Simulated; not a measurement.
The gradient vanishes at this geometry of Al2(CH3)2.

```xyz
10

Al     0.0091     0.0000     0.7126
Al    -0.0473     0.0000     3.5070
C      1.6763     0.0000    -0.3479
H      2.5984     0.0000     0.2377
H      1.6990    -0.8769    -1.0069
H      1.6990     0.8769    -1.0069
C     -1.6467     0.0000    -0.3690
H     -1.4544     0.0000    -1.4460
H     -2.2668    -0.8746    -0.1402
H     -2.2668     0.8746    -0.1402
```
Charge 0, spin multiplicity 1.

Q: Minimum or saddle, according to PBE0-D3(BJ)/def2-TZVP, restricted?

A: First-order saddle, 52i cm⁻¹. Vibrational wavenumbers (cm⁻¹): 52i, 59, 69, 125, 154, 266, 519, 560, 582, 595, 647, 727, 1198, 1202, 1432, 1436, 1437, 1442, 3017, 3020, 3087, 3092, 3113, 3123. The lowest imaginary mode moves mainly H10, H9, H8. Stepping along it and relaxing lowers the energy by 0.005 eV: the network is kept, and the end is three-dimensional, 9 bonds (1 Al with 1 neighbour, 1 Al with 3 neighbours, 2 C with 4 neighbours), SMILES [CH3][Al]([CH3])[Al] (that point against this one: another conformation, C–Al–C–H torsions 49/50/67/68/171/172° against 0/58/121/180°), and the point group is then C2 (minimum). The finite-difference Hessian keeps the D3 coordination weights fixed. The multiplicity was held at 1; other spin states were not compared, and one may lie lower.
